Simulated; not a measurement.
## Cost against result

The pair of Cl⁻ (SMILES [Cl-], atom 1) and CS₂ (SMILES S=C=S, atoms 2–4), both closed shells, in one local arrangement (a lower one may exist), relaxed at PBE0-D4/def2-TZVPD:

Cl1  (-0.073, -0.101, -1.728)
S2  (-0.734, -1.249, 0.904)
C3  (0.006, 0.008, 0.136)
S4  (0.802, 1.342, 0.688)
(Å)

Interaction energies are counterpoise-corrected; the time is that of the whole pair.

Basis: as named in each row; cores frozen in the correlated methods. B3LYP uses VWN-RPA correlation. Extrapolation: Hartree–Fock as exp(−7.88 √X), correlation as X^−2.97.

Times are rough, for one single point on 2 threads of a shared host (Arm Neoverse V2).

The estimate by CCSD(T) at an estimated basis limit (MP2 extrapolated from triple and quadruple zeta, plus CCSD(T) − MP2 in triple zeta) is -1.513 eV.

```tsv
method	basis	time (s)	interaction energy (eV)	method less estimate
HF	STO-3G	under 1	-0.569	0.945
PBE-D4	STO-3G	under 1	-0.231	1.282
SPW92	def2-SVP	under 1	-2.296	-0.783
B3LYP-D4	6-31G	under 1	-1.360	0.153
PBE-D4	def2-SVP	under 1	-1.883	-0.370
CCSD(T)	def2-SVP	under 1	-1.164	0.350
PBE0-D4	def2-SVP	under 1	-2.094	-0.581
PBE-D4	def2-TZVPPD	2	-1.588	-0.074
revPBE-D4	def2-TZVPPD	2	-1.526	-0.013
BLYP-D4	def2-TZVPPD	3	-1.290	0.223
B3LYP-D4	def2-TZVPPD	3	-1.522	-0.008
HSE06-D4	def2-TZVPPD	3	-1.814	-0.301
wB97M-V	def2-SVP	4	-2.015	-0.501
PBE0-D4	def2-TZVPPD	4	-1.819	-0.306
r2SCAN-D4	def2-TZVPPD	6	-1.629	-0.116
B2PLYP	def2-TZVPPD	6	-1.323	0.190
B97M-V	def2-TZVPPD	8	-1.557	-0.043
wB97X-V	def2-TZVPPD	8	-1.835	-0.322
wB97M-V	def2-TZVPPD	10	-1.720	-0.207
MP2	def2-QZVPPD	12	-1.459	0.054
CCSD(T)	def2-TZVPPD	20	-1.321	0.193
```

No T1 diagnostic of these runs exceeds 0.028. The restricted Hartree–Fock reference is unstable towards an unrestricted one at one or more of these structures.
